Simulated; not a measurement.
```yaml
crystal:
  periodic: [false, false, false]
  atoms:
    - {symbol: Os, position_ang: [0.181231, 0.217574, -0.405056]}
    - {symbol: C, position_ang: [-1.085394, -0.025571, 1.493330]}
    - {symbol: C, position_ang: [-0.495505, 1.278353, 1.514084]}
    - {symbol: C, position_ang: [0.938151, 1.133195, 1.545918]}
    - {symbol: C, position_ang: [1.228527, -0.281763, 1.576420]}
    - {symbol: C, position_ang: [-0.008308, -0.997148, 1.536620]}
    - {symbol: H, position_ang: [-2.159607, -0.250566, 1.490599]}
    - {symbol: H, position_ang: [-1.043686, 2.230166, 1.500831]}
    - {symbol: H, position_ang: [1.671237, 1.947325, 1.605340]}
    - {symbol: H, position_ang: [2.229147, -0.732053, 1.623604]}
    - {symbol: H, position_ang: [-0.122093, -2.088668, 1.571798]}
    - {symbol: C, position_ang: [1.782531, 0.004754, -1.444397]}
    - {symbol: O, position_ang: [2.784295, -0.120555, -2.000225]}
    - {symbol: C, position_ang: [-0.376574, 1.668336, -1.533410]}
    - {symbol: O, position_ang: [-0.723239, 2.578749, -2.148790]}
    - {symbol: P, position_ang: [-0.923997, -1.269874, -1.691666]}
    - {symbol: F, position_ang: [-0.381318, -2.760985, -1.691382]}
    - {symbol: F, position_ang: [-1.055700, -1.001448, -3.246419]}
    - {symbol: F, position_ang: [-2.439709, -1.529831, -1.297208]}
basis:
  gaussian: {orbitals: def2-TZVP}
total_charge: 2
magnetization: {spin_polarized: true, initial_magnetization: 1}
hamiltonian: {xc: pbe0, dispersion: d4}
scf: {omitted_lower_state_checks: [starts]}
output: {orbitals: {seedname: orbitals}}
```

```sh
$ dft run in.yaml --threads 6 --pin off --events-out ev --progress --plain --max-ram 7833MiB
```

(1) Does this run fit into the memory that it is given?

Answers

(1) No. It has 479 basis functions, and the program plans for 7.72 GiB where 7.64 GiB are given.

The PBE0-D4/def2-TZVP single point behind this (19 atoms in its input) lasted 12 s of wall time on 6 threads of Intel Xeon at 2.5 GHz. The host was shared, so the time is rough. The program was a development build.
